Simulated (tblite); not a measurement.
Parent: `[CH2:1]=[CH:2][Si@@H:3]1[O:4][CH2:5][CH2:6][S:7]1` with C1–C2–Si3–O4 7°, C2–Si3–O4–C5 -135°, Si3–O4–C5–C6 39°, O4–C5–C6–S7 -45°, C5–C6–S7–Si3 29°, C4H8OSSi.

Structures optimised with GFN2-xTB, isolated species. One conformer each, not checked by frequencies here.

```tsv
coordinate of the parent	value
C1=C2	1.325 Å
C2–Si3	1.874 Å
Si3–O4	1.630 Å
O4–C5	1.399 Å
C5–C6	1.521 Å
C6–S7	1.824 Å
Si3–S7	2.161 Å
C1–C2–Si3	124.9°
C2–Si3–O4	109.4°
C2–Si3–S7	115.4°
O4–Si3–S7	96.8°
Si3–O4–C5	117.5°
O4–C5–C6	110.3°
C5–C6–S7	108.5°
Si3–S7–C6	90.6°
```

Question: How does the shared frame change in `[CH2:1]=[CH:2]/[CH:3]=[CH:4]/[Si@H:5]1[O:6][CH2:7][CH2:8][S:9]1` with C1–C2–C3–C4 179°, C3–C4–Si5–O6 144°, C4–Si5–O6–C7 138°, Si5–O6–C7–C8 -40°, O6–C7–C8–S9 44°, C7–C8–S9–Si5 -27°, C6H10OSSi? Atoms pair as C1 = C3, C2 = C4, Si3 = Si5, O4 = O6, C5 = C7, C6 = C8, S7 = S9 (parent first).

Answer: 
| parent | relative | value in the relative | change |
| --- | --- | --- | --- |
| C1=C2 | C3=C4 | 1.336 Å | +0.011 |
| C2–Si3 | C4–Si5 | 1.863 Å | -0.011 |
| Si3–O4 | Si5–O6 | 1.631 Å | +0.001 |
| O4–C5 | O6–C7 | 1.397 Å | -0.002 |
| C5–C6 | C7–C8 | 1.521 Å | 0.000 |
| C6–S7 | C8–S9 | 1.824 Å | 0.000 |
| Si3–S7 | Si5–S9 | 2.162 Å | +0.001 |
| C1–C2–Si3 | C3–C4–Si5 | 123.3° | -1.6 |
| C2–Si3–O4 | C4–Si5–O6 | 108.1° | -1.3 |
| C2–Si3–S7 | C4–Si5–S9 | 116.1° | +0.7 |
| O4–Si3–S7 | O6–Si5–S9 | 96.7° | -0.1 |
| Si3–O4–C5 | Si5–O6–C7 | 117.2° | -0.3 |
| O4–C5–C6 | O6–C7–C8 | 110.2° | -0.1 |
| C5–C6–S7 | C7–C8–S9 | 108.7° | +0.2 |
| Si3–S7–C6 | Si5–S9–C8 | 90.8° | +0.2 |

Of the parent's bonds, C1–C2 and C2–Si3 change most and about equally (-0.011 to +0.011 Å). Bonds of the relative outside the shared frame: C1=C2 1.330, C2–C3 1.444 Å. Point group C1 → C1.

Question: How does the shared frame change in `[CH3:1][C:2](=[O:3])/[CH:4]=[CH:5]/[Si@H:6]1[O:7][CH2:8][CH2:9][S:10]1` with C1–C2–C4–C5 175°, C4–C5–Si6–O7 -9°, C5–Si6–O7–C8 134°, Si6–O7–C8–C9 -39°, O7–C8–C9–S10 45°, C8–C9–S10–Si6 -29°, C6H10O2SSi? Atoms pair as C1 = C4, C2 = C5, Si3 = Si6, O4 = O7, C5 = C8, C6 = C9, S7 = S10 (parent first).

Answer: 
| parent | relative | value in the relative | change |
| --- | --- | --- | --- |
| C1=C2 | C4=C5 | 1.334 Å | +0.009 |
| C2–Si3 | C5–Si6 | 1.872 Å | -0.002 |
| Si3–O4 | Si6–O7 | 1.631 Å | +0.001 |
| O4–C5 | O7–C8 | 1.401 Å | +0.002 |
| C5–C6 | C8–C9 | 1.521 Å | 0.000 |
| C6–S7 | C9–S10 | 1.826 Å | +0.002 |
| Si3–S7 | Si6–S10 | 2.158 Å | -0.003 |
| C1–C2–Si3 | C4–C5–Si6 | 125.6° | +0.7 |
| C2–Si3–O4 | C5–Si6–O7 | 108.6° | -0.8 |
| C2–Si3–S7 | C5–Si6–S10 | 114.8° | -0.6 |
| O4–Si3–S7 | O7–Si6–S10 | 96.9° | +0.1 |
| Si3–O4–C5 | Si6–O7–C8 | 117.4° | -0.1 |
| O4–C5–C6 | O7–C8–C9 | 110.1° | -0.2 |
| C5–C6–S7 | C8–C9–S10 | 108.5° | 0.0 |
| Si3–S7–C6 | Si6–S10–C9 | 90.6° | 0.0 |

Of the parent's bonds, C1–C2 changes most (+0.009 Å). Bonds of the relative outside the shared frame: C1–C2 1.508, C2=O3 1.209, C2–C4 1.482 Å. Point group C1 → C1.

Question: How does the shared frame change in `[SiH3:1][CH2:2]/[CH:3]=[CH:4]/[Si@H:5]1[O:6][CH2:7][CH2:8][S:9]1` with Si1–C2–C3–C4 -109°, C3–C4–Si5–O6 118°, C4–Si5–O6–C7 116°, Si5–O6–C7–C8 27°, O6–C7–C8–S9 -43°, C7–C8–S9–Si5 35°, C5H12OSSi2? Atoms pair as C1 = C3, C2 = C4, Si3 = Si5, O4 = O6, C5 = C7, C6 = C8, S7 = S9 (parent first).

Answer: 
```csv
parent,relative,value in the relative,change
C1=C2,C3=C4,1.329 Å,+0.004
C2–Si3,C4–Si5,1.861 Å,-0.013
Si3–O4,Si5–O6,1.633 Å,+0.003
O4–C5,O6–C7,1.398 Å,-0.001
C5–C6,C7–C8,1.521 Å,0.000
C6–S7,C8–S9,1.819 Å,-0.005
Si3–S7,Si5–S9,2.159 Å,-0.002
C1–C2–Si3,C3–C4–Si5,123.1°,-1.8
C2–Si3–O4,C4–Si5–O6,113.9°,+4.5
C2–Si3–S7,C4–Si5–S9,111.3°,-4.1
O4–Si3–S7,O6–Si5–S9,96.7°,-0.1
Si3–O4–C5,Si5–O6–C7,118.7°,+1.2
O4–C5–C6,O6–C7–C8,110.9°,+0.6
C5–C6–S7,C7–C8–S9,108.5°,0.0
Si3–S7–C6,Si5–S9–C8,89.2°,-1.4
```

Of the parent's bonds, C2–Si3 changes most (-0.013 Å). Bonds of the relative outside the shared frame: Si1–C2 1.915, C2–C3 1.480 Å. Point group C1 → C1.

These are computed values.

Time and hardware: 4 timed runs behind this (GFN2-xTB geometry optimisation; inputs of 15 to 21 atoms) took 1.3 to 2.5 s of wall time each, on one thread of Arm Neoverse N1. The hosts were shared, so the times are rough.
